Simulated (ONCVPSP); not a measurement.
**hydrogen (H): ONCV pseudisation with LDA (Perdew-Wang 92), scalar-relativistic reference atom.**

ONCVPSP 4.0.1 input, shortened (lines: element, Z, core and valence counts, functional; n l f; lmax; l rc ep ncon nbas qcut; lloc lpopt rc5 dvloc0; l nproj debl; icmod fcfact rcfact), LDA (Perdew-Wang 92), scalar-relativistic:

```
  H 1.00    0    1  -001012      upf
    1    0    1.00
    1
    0    1.15    0.00    4    7    7.00
    1    1.00    0.43    4    7    8.30
    1    5    1.00    0.00
    0    3    1.00
    1    0    1.10
    0    0.00    0.00
```

All-electron outer shells of the reference configuration (LDA (PZ), scalar-relativistic, ld1.x):

| shell | level (eV) | outermost node (bohr) | outermost maximum (bohr) |
| --- | --- | --- | --- |
| 1s | -6.36 | – | 1.05 |

(1) Estimate the cutoffs (Ha) at which the residual kinetic energy of the hardest occupied pseudo-wave falls to 1 and 0.1 mHa per electron.

(2) What does a ghost test show?

Results:

(1) 15 Ha and 22 Ha.

(2) Ghosts flagged at negative energy: s at -1569.2 eV; no localised positive-energy state flagged. A true bound ghost makes a file unfit for plane-wave use.

Time and hardware: the ONCVPSP run behind this took 1.3 s (wall time) on one thread (processor not recorded).
